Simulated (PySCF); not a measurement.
Screening by computed properties: pick the candidate that meets the target.

Each SMILES stands for a single optimised conformer of the isolated species, non-relativistic unless stated. Electronic properties by PySCF.

Dipoles, sizes and rotational constants follow the conformer. The torsions of the flexible species, by atom-mapped SMILES:
- `[CH2:1]/[C:2]([CH:3]=[O:4])=[C:5](/[CH3:6])[CH2:7][F:8]`: C1–C2–C3–O4 -2°, C2–C5–C7–F8 -178°
- `[CH3:1][C:2](=[O:3])[C@H:4]1[CH:5][O:6]1`: C1–C2–C4–C5 -48°
- `[CH2:1]/[CH:2]=[CH:3]\[O:4][CH:5]=[O:6]`: C2–C3–O4–C5 180°, C3–O4–C5–O6 0°
- `[O:1]=[C:2]=[C:3]([CH2:4][Cl:5])[CH2:6][C:7]([F:8])[F:9]`: C2–C3–C4–Cl5 107°, C2–C3–C6–C7 96°, C3–C6–C7–F8 64°
- `[CH3:1][CH2:2]/[C:3]([CH3:4])=[CH:5]/[O:6][C:7]=[O:8]`: C1–C2–C3–C4 71°, C3–C5–O6–C7 178°, C5–O6–C7–O8 0°
- `[CH2:1][O:2][C:3](=[O:4])/[C:5]([CH3:6])=[CH:7]\[CH3:8]`: C1–O2–C3–O4 0°, O2–C3–C5–C6 -1°

(1) Wanted: isotropic g value between 2.0028 and 2.0045 (unrestricted B3LYP/pcH-1, mean-field spin–orbit) and smallest rotational constant above 1.6 GHz (GFN2-xTB), at GFN2-xTB geometries. Which candidate meets both?
A. `CC(=O)[C@H]1[CH]O1` [radical]
B. `[CH2]/C=C\OC=O` [radical]
C. `[CH2]OC(=O)/C(C)=C\C` [radical]
D. `CC1(C)CC(=O)[CH]O1` [radical]
E. `O=C=C(CCl)C[C](F)F` [radical]
F. `[CH2]/C(C=O)=C(/C)CF` [radical]
G. `O=[C]O/C=C(/CC)C` [radical]

Results:

(1) A. Computed values:
| species | isotropic g value | smallest rotational constant |
| --- | --- | --- |
| O=[C]O/C=C(/CC)C [radical] | 2.00123 | 0.850 GHz |
| [CH2]/C(C=O)=C(/C)CF [radical] | 2.00235 | 0.919 GHz |
| [CH2]/C=C\OC=O [radical] | 2.00272 | 1.690 GHz |
| [CH2]OC(=O)/C(C)=C\C [radical] | 2.00284 | 1.085 GHz |
| CC(=O)[C@H]1[CH]O1 [radical] | 2.00314 | 2.435 GHz |
| O=C=C(CCl)C[C](F)F [radical] | 2.00374 | 0.656 GHz |
| CC1(C)CC(=O)[CH]O1 [radical] | 2.00520 | 1.473 GHz |

Run times: 7 timed runs behind this (inputs of 11 to 17 atoms) took 16 to 95 s of wall time each (median 77 s), on one thread of various AMD EPYC and Arm Neoverse processors. The hosts were shared with other jobs, which can slow a run.
